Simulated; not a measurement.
Geometry optimisation, DFT PBE-D3(BJ), scalar-relativistic, plane waves, PAW.

The input (input.yaml):

```yaml
crystal:
  lattice:
    - [0.0, 5.43, 5.43]
    - [5.43, 0.0, 5.43]
    - [5.43, 5.43, 0.0]
  atoms:
    - { symbol: Si, position: [0.0, 0.0, 0.0] }
    - { symbol: Si, position: [0.125, 0.125, 0.125] }
    - { symbol: Si, position: [0.0, 0.0, 0.5] }
    - { symbol: Si, position: [0.125, 0.125, 0.625] }
    - { symbol: Si, position: [0.0, 0.5, 0.0] }
    - { symbol: Si, position: [0.125, 0.625, 0.125] }
    - { symbol: Si, position: [0.0, 0.5, 0.5] }
    - { symbol: Si, position: [0.125, 0.625, 0.625] }
    - { symbol: Si, position: [0.5, 0.0, 0.0] }
    - { symbol: Si, position: [0.625, 0.125, 0.125] }
    - { symbol: Si, position: [0.5, 0.0, 0.5] }
    - { symbol: Si, position: [0.625, 0.125, 0.625] }
    - { symbol: Si, position: [0.5, 0.5, 0.0] }
    - { symbol: Si, position: [0.625, 0.625, 0.125] }
    - { symbol: Si, position: [0.5, 0.5, 0.5] }
    - { symbol: Si, position: [0.625, 0.625, 0.625] }
    - { symbol: P, position: [0.36984382, 0.87230972, 0.88737339], spin: 1.0 }
magnetization:
  spin_polarized: true
basis:
  ecutwfc: 420.0
kpoints:
  mp_grid: { grid: [2, 2, 2] }
hamiltonian:
  xc: pbe
  dispersion: d3bj
  pseudopotentials: { kind: paw, paw: { folder: soft_1 } }
scf:
  occupations: { method: gaussian, width: 0.05 }
  lower_state_search: "off"
relax:
  f_tol: 0.03
  max_steps: 60
  adjacent_minimum: "off"
output:
  write_density: true
  write_potential: true
  elf: true
  volumetric_format: npy
```

Run as:

```bash
$ dft run input.yaml --threads 2 --pin off --max-ram 5120MiB --backend cpu --events-out ev --progress --plain --runs-dir out
```

Q: Where does it end, and by what steps?

A: It converged. The force dipped under the threshold on the way, but the program's further checks kept it going. Limits of this set-up: coarse k mesh. After 15 steps the energy has fallen by 0.122 eV; P17 moved furthest, 0.07 Å.

| step | energy less start (eV) | largest force component (eV/Å) | accepted |
| --- | --- | --- | --- |
| 0 | 0.0000 | 0.753 | yes |
| 1 | -0.1091 | 0.207 | yes |
| 2 | -0.1198 | 0.039 | yes |
| 3 | -0.1203 | 0.024 | yes |
| 4 | -0.1205 | 0.017 | yes |
| 5 | -0.1205 | 0.040 | yes |
| 6 | -0.1209 | 0.015 | yes |
| 7 | -0.1211 | 0.018 | yes |
| 8 | 0.0697 | 0.946 | no |
| 9 | -0.1148 | 0.137 | no |
| 10 | -0.1213 | 0.021 | yes |
| 11 | -0.1206 | 0.059 | no |
| 12 | -0.1216 | 0.019 | yes |
| 13 | -0.1204 | 0.074 | no |
| 14 | -0.1217 | 0.009 | yes |
| 15 | -0.1217 | 0.010 | yes |

```xyz
17
Lattice="0.0000 5.4300 5.4300 5.4300 0.0000 5.4300 5.4300 5.4300 0.0000" Properties=species:S:1:pos:R:3
Si 0.022 -0.016 -0.020
Si 1.408 1.368 1.363
Si 2.705 2.731 -0.009
Si 4.068 4.028 1.362
Si 2.705 -0.003 2.725
Si 4.068 1.367 4.022
Si 5.438 2.730 2.725
Si 6.786 4.079 4.072
Si 0.015 2.733 2.728
Si 1.361 4.075 4.071
Si 2.703 5.421 2.727
Si 4.071 6.795 4.101
Si 2.704 2.732 5.417
Si 4.071 4.107 6.790
Si 5.437 5.428 5.423
Si 6.758 6.794 6.790
P 9.535 6.760 6.757
```

The run took 2.4 min on 2 threads of Arm Neoverse V2, on a shared host, peak memory 0.71 GiB.
